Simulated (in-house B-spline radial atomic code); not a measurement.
Functionals against NIST's ionisation energies down a group: F⁺ to At⁺

Ionisation energies as differences of self-consistent total energies from an all-electron radial atomic-structure program (B-spline basis): all electrons, radial basis limit, scalar-relativistic (one-electron X2C), spin-polarised at highest spin, spherical densities; exact exchange is averaged over the determinants of each configuration. No spin-orbit coupling, Breit or QED terms. NIST's values run from ground level to ground level, so in open shells the differences also hold multiplet and fine-structure energies that spherical high-spin averages miss. For p electrons of heavy elements the spin-orbit part alone reaches an electronvolt or more. Columns give computed minus NIST, in eV; a star marks a semi-empirical value. Species are left out where the tabulated value is theory, is uncertain by more than 0.12 eV, or (13 ions, such as In⁴⁺, Te⁴⁺ and Bi⁴⁺) lies off its series for all methods alike, which flatters the means a little.

| species | shell | NIST (eV) | PBEsol | r2SCAN | B3LYP | HSE06 | revTPSS |
| --- | --- | --- | --- | --- | --- | --- | --- |
| F⁺ | 2p | 34.97 | -0.22 | -0.92 | +0.27 | -0.07 | -0.56 |
| Cl⁺ | 3p | 23.81 | -0.21 | -0.51 | +0.06 | -0.16 | -0.32 |
| Br⁺ | 4p | 21.59 | -0.33 | -0.56 | -0.05 | -0.24 | -0.43 |
| I⁺ | 5p | 19.13 | -0.47 | -0.74 | -0.22 | -0.39 | -0.59 |
| At⁺ | 6p | 17.88 ± 0.02* | -0.19 | -0.56 | +0.06 | -0.15 | -0.34 |

Task: How do the methods rank, and which species is hardest?

Result: Mean absolute (signed) differences: B3LYP 0.13 (+0.02) eV; HSE06 0.20 (-0.20) eV; PBEsol 0.29 (-0.29) eV; revTPSS 0.45 (-0.45) eV; r2SCAN 0.66 (-0.66) eV. For I⁺, which loses a 5p electron, the nearest method is off by -0.22 eV, the largest such miss.

Time and hardware: 25 timed runs behind this took 0.2 to 3 s of wall time each (median 0.47 s), on one thread (processor not recorded).
